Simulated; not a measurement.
Reactions of `BC[SiH2][SiH3]`.

Program: an electronic-structure code. Geometries: PBE0-D4/def2-TZVP. ΔE: electronic, gas phase. CCSD(T)/CBS adds triple-zeta CCSD(T) − MP2 to the extrapolated MP2 energy (def2 sets, frozen cores). This one scheme is used for every species, atoms too. For atomizations the MP2-based limit and the directly extrapolated one differ by several kJ/mol either way, and by 10 to 25 for some Ge, Se and Sn compounds, so smaller differences from it don't rank the levels. DFT in def2-TZVPP. Open shells (•) are unrestricted, without spin–orbit coupling. Spin–orbit coupling would lower the free atoms: a little for B, C, Si. Elements past krypton have def2 core potentials. For Br, Ge, Se, Te outer-core shells are correlated without core-valence functions, so the limit isn't a true one: a few kJ/mol of doubt a bond, and 10 to 20 or more in all where bonds break to atoms. Scalar relativity is left out up to krypton. One conformer a species, not always the lowest. Close contacts that the SMILES don't draw, and that count in the energies: Br···B 2.32 Å in `BCBr`; S···B 2.10 Å in `BC[SiH2]SC`.

```
                                                                    reaction  B2PLYP (kJ/mol)
                                  `BC[SiH2][SiH3]` + HBr → `BCBr` + disilane               49
                              `BC[SiH2][SiH3]` + CH₃SH → `BC[SiH2]SC` + SiH₄              -55
                       `BC[SiH2][SiH3]` + `BC=C` → `C=CB[SiH2][SiH3]` + `BC`               18
             `BC[SiH2][SiH3]` + `C=NC[SeH]` → `BCN=C` + `[SiH3][SiH2]C[SeH]`               21
       `BC[SiH2][SiH3]` + `N[SiH](Cl)Cl` → `[SiH3]N[SiH](Cl)Cl` + `BC[SiH3]`              -57
`BC[SiH2][SiH3]` + `[CH2]1[NH][AlH]1` → `[SiH3][SiH2][N]1[CH2][AlH]1` + `BC`              -59
              `BC[SiH2][SiH3]` + `[OH][GeH]` → `[SiH3][O][GeH]` + `BC[SiH3]`              -98
                                   `BC[SiH2][SiH3]` → B• + C• + 9 H• + 2 Si•             4193
                                 `BC[SiH2][SiH3]` + H₂O → `BC[SiH2]O` + SiH₄             -100
                        `BC[SiH2][SiH3]` + H₂Te → `[SiH3][SiH2][TeH]` + `BC`              -52
```

Q: Give the CCSD(T)/CBS values in the same order. (Best estimate.)

A: Computed: 53, -62, 21, 19, -54, -55, -91, 4237, -88, -53 kJ/mol.

Largest T1 diagnostic: 0.016, for `[OH][GeH]`.

Wall-clock times of runs on species here (2 to 14 atoms): PBE0-D4/def2-TZVPP single point (24 runs), 0.2 to 4.6 s each on 2 to 4 threads; PBE0-D4/def2-TZVP relaxation (24 runs), 0.8 to 50 s each on 2 to 4 threads; CCSD(T)/def2-TZVPP single point (24 runs), 0.3 s to 16 min each on 2 to 4 threads, plus one NVIDIA H100 GPU for one of the runs; PBE0-D4/def2-TZVP vibrational analysis (22 runs), 0.8 s to 3.3 min each on 2 to 4 threads. They ran on various AMD EPYC, Arm Neoverse and Intel Xeon processors (where recorded). Some hosts and some GPUs were shared, and the program was a development build.
